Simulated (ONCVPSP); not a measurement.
## Building the ONCV potential for silicon (PBE, scalar-relativistic).

Input for ONCVPSP 4.0.1:

```
# ATOM AND REFERENCE CONFIGURATION
# atsym  z   nc   nv     iexc    psfile
  Si 14.00    3    2        4      upf
#
#   n    l    f
    1    0    2.00
    2    0    2.00
    2    1    6.00
    3    0    2.00
    3    1    1.50
#
# PSEUDOPOTENTIAL AND OPTIMIZATION
# lmax
    2
#
#   l,   rc,      ep,       ncon, nbas, qcut
    0    1.95    0.00    4    8    3.60
    1    2.35    0.00    4    8    3.10
    2    1.75    0.02    3    6    6.30
#
# LOCAL POTENTIAL
# lloc, lpopt,  rc(5),   dvloc0
    4    3    1.25    1.00
#
# VANDERBILT-KLEINMAN-BYLANDER PROJECTORs
# l, nproj, debl
    0    3    0.80
    1    3    2.80
    2    3    2.90
#
# MODEL CORE CHARGE
# icmod, fcfact, rcfact
    3    3.75    1.50
#
# LOG DERIVATIVE ANALYSIS
# epsh1, epsh2, depsh
   -2.00    5.00    0.02
#
# OUTPUT GRID
# rlmax, drl
    6.00    0.01
#
# TEST CONFIGURATIONS
# ncnf
    4
# nvcnf
#   n    l    f
    2
    3    0    2.00
    3    1    2.00
#
    2
    3    0    2.00
    3    1    1.00
#
    2
    3    0    2.00
    3    1    0.00
#
    2
    3    0    0.00
    3    1    4.00
#
```

Command:

```bash
oncvpsp.x < Si.dat > Si.out
```

The program printed (shortened: citation, most of the input echo, consistency checks and plot data are left out):

```
ONCVPSP  (Optimized Norm-Conservinng Vanderbilt PSeudopotential)
scalar-relativistic version 4.0.1

#   n    l    f        energy (Ha)
    1    0    2.00    -6.5797275E+01
    2    0    2.00    -5.2894040E+00
    2    1    6.00    -3.6748111E+00
    3    0    2.00    -5.4123268E-01
    3    1    1.50    -2.8211053E-01

Reference configufation results
  iterations    25
  all-electron total energy (Ha)   -2.89729458D+02

Begin loop to  construct optimized pseudo wave functions
and semi-local pseudopoentials for all angular momenta

   Wellstate for l =  0  n =  4
     eigenvalue =   0.2588
     asymptotic potential =   0.7588
     half-point radius =  4.5763

   Wellstate for l =  0  n =  5
     eigenvalue =   1.0588
     asymptotic potential =   1.5588
     half-point radius =  4.9006

Calculating optimized projector #   1

 for l=   0

    Fraction of norm inside rc  0.473600
    Optimizing pswf for qcut=   3.60 a_B^-1,  ecut=   6.47 Ha
    Residual kinetic energy error=  1.24D-03 Ha

    Energy error per electron        Cutoff
         Ha          eV             Ha
         0.01000     0.27211        4.23
         0.00100     0.02721        7.11
         0.00010     0.00272       37.20
         0.00001     0.00027       46.59

Calculating optimized projector #   2

 for l=   0

    Fraction of norm inside rc  0.166375
    Optimizing pswf for qcut=   3.60 a_B^-1,  ecut=   6.47 Ha
    Residual kinetic energy error=  1.49D-03 Ha

    Energy error per electron        Cutoff
         Ha          eV             Ha
         0.01000     0.27211        4.54
         0.00100     0.02721        6.98
         0.00010     0.00272       16.21
         0.00001     0.00027       42.59

Calculating optimized projector #   3

 for l=   0

    Fraction of norm inside rc  0.104103
    Optimizing pswf for qcut=   3.60 a_B^-1,  ecut=   6.47 Ha
    Residual kinetic energy error=  3.25D-03 Ha

    Energy error per electron        Cutoff
         Ha          eV             Ha
         0.01000     0.27211        5.28
         0.00100     0.02721        7.85
         0.00010     0.00272       23.62
         0.00001     0.00027       60.31

   Wellstate for l =  1  n =  6
     eigenvalue =   2.5179
     asymptotic potential =   3.0179
     half-point radius =  4.7220

   Wellstate for l =  1  n =  7
     eigenvalue =   5.3179
     asymptotic potential =   5.8179
     half-point radius =  4.0854

Calculating optimized projector #   1

 for l=   1

    Fraction of norm inside rc  0.467200
    Optimizing pswf for qcut=   3.09 a_B^-1,  ecut=   4.79 Ha
    Residual kinetic energy error=  3.54D-05 Ha

    Energy error per electron        Cutoff
         Ha          eV             Ha
         0.01000     0.27211        2.18
         0.00100     0.02721        3.19
         0.00010     0.00272        4.16
         0.00001     0.00027       19.52

Calculating optimized projector #   2

 for l=   1

    Fraction of norm inside rc  0.145007
    Optimizing pswf for qcut=   3.09 a_B^-1,  ecut=   4.79 Ha
    Residual kinetic energy error=  9.11D-03 Ha

    Energy error per electron        Cutoff
         Ha          eV             Ha
         0.01000     0.27211        4.92
         0.00100     0.02721        6.48
         0.00010     0.00272       17.53
         0.00001     0.00027       45.31

Calculating optimized projector #   3

 for l=   1

    Fraction of norm inside rc  0.123472
    Optimizing pswf for qcut=   3.09 a_B^-1,  ecut=   4.79 Ha
    Residual kinetic energy error=  1.05D+00 Ha

    Energy error per electron        Cutoff
         Ha          eV             Ha
         0.01000     0.27211       10.05
         0.00100     0.02721       12.25
         0.00010     0.00272       18.43
         0.00001     0.00027       43.02

   Wellstate for l =  2  n =  3
     eigenvalue =   0.0200
     asymptotic potential =   0.5200
     half-point radius =  8.2337

   Wellstate for l =  2  n =  5
     eigenvalue =   2.9200
     asymptotic potential =   3.4200
     half-point radius =  3.3675

   Wellstate for l =  2  n =  6
     eigenvalue =   5.8200
     asymptotic potential =   6.3200
     half-point radius =  3.1079

Calculating optimized projector #   1

 for l=   2

    Fraction of norm inside rc  0.069680
    Optimizing pswf for qcut=   6.29 a_B^-1,  ecut=  19.80 Ha
    Residual kinetic energy error=  6.88D-06 Ha

    Energy error per electron        Cutoff
         Ha          eV             Ha
         0.01000     0.27211        5.48
         0.00100     0.02721       11.06
         0.00010     0.00272       15.53
         0.00001     0.00027       19.50

Calculating optimized projector #   2

 for l=   2

    Fraction of norm inside rc  0.152706
    Optimizing pswf for qcut=   6.29 a_B^-1,  ecut=  19.80 Ha
    Residual kinetic energy error=  2.00D-03 Ha

    Energy error per electron        Cutoff
         Ha          eV             Ha
         0.01000     0.27211       16.42
         0.00100     0.02721       21.74
         0.00010     0.00272       53.83
         0.00001     0.00027       78.37

Calculating optimized projector #   3

 for l=   2

    Fraction of norm inside rc  0.144068
    Optimizing pswf for qcut=   6.29 a_B^-1,  ecut=  19.80 Ha
    Residual kinetic energy error=  1.85D-02 Ha

    Energy error per electron        Cutoff
         Ha          eV             Ha
         0.01000     0.27211       21.41
         0.00100     0.02721       33.91
         0.00010     0.00272       57.35
         0.00001     0.00027       81.20

Construct Vanderbilt / Kleinmman-Bylander projectors

B matrix Hermiticity error, ll=   0
   1   2    3.1331E-05
   1   3   -6.0953E-05
   2   3    2.3668E-05

  Orthonormal projector coefficients  3.1881E+01  5.0863E+00  8.5487E-01

B matrix Hermiticity error, ll=   1
   1   2    5.6688E-05
   1   3   -2.6505E-05
   2   3    1.1074E-04

  Orthonormal projector coefficients  3.5604E+00  1.2048E+00  2.8362E-01

B matrix Hermiticity error, ll=   2
   1   2   -3.6593E-05
   1   3   -8.2975E-06
   2   3    1.0779E-04

  Orthonormal projector coefficients -4.9780E+00 -2.2432E+00 -5.2691E-01

Model core correction analysis
  based on d2Exc/dn_idn_j

d2excae - all-electron derivatives

   -3.949973D-02   -3.242749D-02
   -3.242686D-02   -3.175760D-02

d2excps - pseudofunction derivatives with no core correction

   -4.255661D-02   -3.392876D-02
   -3.393124D-02   -3.244791D-02

rms 2nd derivative error    1.893280E-03

rmatch, rhocmatch    1.2054    0.6369

Teter function model core charge with specified parameters

d2excps - pseudofunction derivatives with core correction

   -3.724708D-02   -3.128458D-02
   -3.128527D-02   -3.113907D-02

rms 2nd derivative error    1.420078E-03

Pseudoatom total energy   -3.675519

Diagnostic tests using Vanderbilt-Kleinman-Bylander pseudopotentials
  1 or more projectors used as specified by nproj input data

   l    rcore       rmatch      e in        delta e   norm test  slope test

   0   1.9568557   2.0162701  -0.5412327  -0.0000020   1.0000253   1.0000395
   0   1.9568557   2.0162701   0.2587673   0.0000002   1.0000891   1.0000891
   0   1.9568557   2.0162701   1.0587673   0.0000006   1.0001378   1.0001378

   1   2.3555710   2.4270913  -0.2821105  -0.0000006   1.0000164   1.0000261
   1   2.3555710   2.4270913   2.5178895   0.0000351   1.0001128   1.0001128
   1   2.3555710   2.4270913   5.3178895   0.0000224   1.0002433   1.0002433

   2   1.7570946   1.8104438   0.0200000  -0.0000486   1.0000266   1.0000266
   2   1.7570946   1.8104438   2.9200000  -0.0000416   1.0001791   1.0001791
   2   1.7570946   1.8104438   5.8200000  -0.0000657   1.0002851   1.0002851

 Testing for bound ghosts
   n   l    E NL Schr. Eq   E Basis Diag.   E Cutoff

   1   0       -0.541235       -0.539549     90.73

   2   1       -0.282111       -0.279961     71.00

 Testing for highly-localized positive-energy ghosts
       l    <radius>/rc     E Basis Diag.   E Cutoff

       0        0.924762        5.221904     90.73  WARNING - GHOST(+)

       0        0.434948       59.325328     90.73  WARNING - GHOST(+)

       0        0.646615       85.528052     90.73  WARNING - GHOST(+)

Test configuration 0

   n   l     f        eae           eps        diff
   1   0  2.0000  -65.79727539
   2   0  2.0000   -5.28940404
   2   1  6.0000   -3.67481114
   3   0  2.0000   -0.54123268   -0.54123472   -2.04D-06
   3   1  1.5000   -0.28211053   -0.28211109   -5.61D-07

    Total energies and differences
      AE_ref= -2.89729458D+02  AE_tst= -2.89729458D+02  dif=  0.00D+00
      PS_ref= -3.67551860D+00  PS_tst= -3.67551860D+00  dif= -9.33D-15
      PSP excitation error=  9.33D-15

Test configuration 1

   n   l     f        eae           eps        diff
   1   0  2.0000  -65.63199305
   2   0  2.0000   -5.12654738
   2   1  6.0000   -3.51173570
   3   0  2.0000   -0.39736459   -0.39737432   -9.74D-06
   3   1  2.0000   -0.14998149   -0.15000864   -2.72D-05

    Total energies and differences
      AE_ref= -2.89729458D+02  AE_tst= -2.89836820D+02  dif= -1.07D-01
      PS_ref= -3.67551860D+00  PS_tst= -3.78289354D+00  dif= -1.07D-01
      PSP excitation error=  1.29D-05

Test configuration 2

   n   l     f        eae           eps        diff
   1   0  2.0000  -65.98789348
   2   0  2.0000   -5.47570426
   2   1  6.0000   -3.86146401
   3   0  2.0000   -0.69950321   -0.69954366   -4.05D-05
   3   1  1.0000   -0.42834919   -0.42833342    1.58D-05

    Total energies and differences
      AE_ref= -2.89729458D+02  AE_tst= -2.89552380D+02  dif=  1.77D-01
      PS_ref= -3.67551860D+00  PS_tst= -3.49843771D+00  dif=  1.77D-01
      PSP excitation error= -2.64D-06

Test configuration 3

   n   l     f        eae           eps        diff
   1   0  2.0000  -66.43699071
   2   0  2.0000   -5.90942986
   2   1  6.0000   -4.29635628
   3   0  2.0000   -1.04868596   -1.04940699   -7.21D-04

    Total energies and differences
      AE_ref= -2.89729458D+02  AE_tst= -2.88964655D+02  dif=  7.65D-01
      PS_ref= -3.67551860D+00  PS_tst= -2.91055384D+00  dif=  7.65D-01
      PSP excitation error= -1.61D-04

Test configuration 4

   n   l     f        eae           eps        diff
   1   0  2.0000  -65.75312061
   2   0  2.0000   -5.24419510
   2   1  6.0000   -3.62854235
   3   1  4.0000   -0.19105068   -0.19119820   -1.48D-04

    Total energies and differences
      AE_ref= -2.89729458D+02  AE_tst= -2.89330472D+02  dif=  3.99D-01
      PS_ref= -3.67551860D+00  PS_tst= -3.27584920D+00  dif=  4.00D-01
      PSP excitation error= -6.83D-04
```

The run took about 3.8 s on one core of a shared server CPU.
